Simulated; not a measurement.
Family: H-ended Si [110] rods of face-fused adamantane cages. All species are isolated molecules in the gas phase. Each species was relaxed from one start; no search for lower structures was made at this level.

The vertical ionisation energy (Delta-SCF) from two functionals at the same geometries (PBE-D3(BJ)/def2-SVP), both: PBE-D3(BJ)/def2-SVP and PBE0-D3(BJ)/def2-SVP.

```csv
species,PBE0-D3(BJ)/def2-SVP (eV)
Si10H16 rod of 1 cage,9.14
Si14H20 rod of 2 cages,8.49
Si18H24 rod of 3 cages,8.18
Si22H28 rod of 4 cages,7.89
Si30H36 rod of 6 cages,7.50
```

Question: What does PBE-D3(BJ)/def2-SVP give for each?

Answer: 
- Si10H16 rod of 1 cage: 8.60
- Si14H20 rod of 2 cages: 7.99
- Si18H24 rod of 3 cages: 7.68
- Si22H28 rod of 4 cages: 7.39
- Si30H36 rod of 6 cages: 7.00
Over these rows, drawn at random from the members with no instability flagged (it was tested for open shells, ions and some series alone), PBE minus PBE0-D3(BJ): mean -0.50 eV, from -0.53 eV to -0.49 eV.
